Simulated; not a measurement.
All-electron atom: Md2+ in [Rn] 5f13. All-electron calculation, scalar-relativistic Kohn-Sham, PBE, spin-polarised, spherical densities, finite nucleus; open shells are filled with parallel spins first (spin-orbit coupling, left out, can overturn this in heavy ions); Fermi nuclear charge, rms radius 5.89 fm (estimated from 0.836 A^(1/3) + 0.57 fm); hard spherical wall at 12 bohr. Program: a radial shooting solver on a logarithmic mesh with Libxc functionals.

Local quantities along the radius. ELF = 1/(1 + alpha^2) is the electron localisation function; alpha = (tau - tau_W)/tau_unif compares the Pauli kinetic energy density with that of the uniform gas (summed over spins). tau is taken from the large components.

```
   r/bohr * ELF (the largest magnitude, 1, reaches the edge; | marks zero)
0.0004989 |                                                      *
0.0006816 |                                                      *
0.0009386 |                                                      *
 0.001282 |                                                      *
 0.001752 |                                                      *
 0.002413 |                                                      *
 0.003296 |                                                      *
 0.004503 |                                                     *
 0.006201 |                                                    *
 0.008471 |                                              *
  0.01157 |                              *
  0.01594 |                  *
  0.02177 |                        *
  0.02975 |                                      *
  0.04096 |                                      *
  0.05596 |                      *
  0.07645 |                      *
   0.1053 |                                     *
   0.1438 |                          *
   0.1965 |                    *
   0.2706 |                                      *
   0.3697 |                        *
   0.5051 |                     *
   0.6955 |                                  *
   0.9502 |                         *
    1.298 |                          *
    1.788 |                         *
    2.442 |         *
    3.336 |*
    4.595 *
    6.277 *
```

On this mesh the ELF has minima near r = 0.016, 0.066, 0.17, 0.43, 1.1 bohr, which separate the shells, and maxima near 0.035 (0.75), 0.11 (0.69), 0.27 (0.71), 0.70 (0.63), 1.5 (0.52).

Self-consistent cycle (total energy in hartree, residual of the potential): 1: -35583.22957, 2e+01; 2: -35606.36093, 1e+01; 3: -35608.34519, 2e+00; 4: -35607.16689, 2e+00; 5: -35607.64354, 4e-01; 6: -35607.69507, 8e-02; 7: -35607.69826, 7e-03; 8: -35607.69835, 9e-03; 9: -35607.69840, 1e-03; 10: -35607.69841, 8e-04; 11: -35607.69841, 1e-04; 12: -35607.69840, 1e-05; 13: -35607.69840, 2e-07; 14: -35607.69840, 4e-08; 15: -35607.69840, 1e-08.

Time and hardware: the run behind this needed 0.37 s on one thread (processor not recorded).
